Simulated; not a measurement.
The numbers below are computed, except where a source is named.
Problem. Mean orbital radii <r> (bohr) of neutral hassium, [Rn] 5f14 6d6 7s2, of relativity; Dirac values are averaged over j with weights 2j + 1. Spin-unpolarised spherical Kohn-Sham, LDA (Slater exchange, Perdew-Wang correlation), point nucleus unless stated (finite: rms radius 5.9666 fm), a radial shooting solver on a logarithmic mesh with Libxc functionals. A level marked "c x" has the speed of light scaled by that factor and shares open shells by 2j + 1; other Dirac levels either fill j = l - 1/2 first or share by 2j + 1.

| shell | non-rel. |
|---|---|
| 4p | 0.2944 |
| 4d | 0.2858 |
| 4f | 0.2647 |
| 5s | 0.5869 |
| 5p | 0.6026 |
| 5d | 0.6420 |
| 6s | 1.269 |
| 5f | 0.7627 |
| 6p | 1.395 |
| 6d | 1.947 |
| 7s | 3.614 |
| 7p (empty) | 4.877 |

Give the values at the level "Dirac, low j first".

Solution. 
shell       Dirac, low j first  change of magnitude (%)
4p                      0.2684                    -8.80
4d                      0.2812                    -1.63
4f                      0.2686                    +1.50
5s                      0.4865                   -17.11
5p                      0.5541                    -8.05
5d                      0.6386                    -0.53
6s                       1.025                   -19.19
5f                      0.8066                    +5.75
6p                       1.283                    -8.02
6d                       2.125                    +9.12
7s                       2.787                   -22.88
7p (empty)               4.731                    -2.99

Run times: of two timed runs behind this, the shorter took 0.14 s of wall time and the longer 0.24 s, on one thread (processor not recorded).
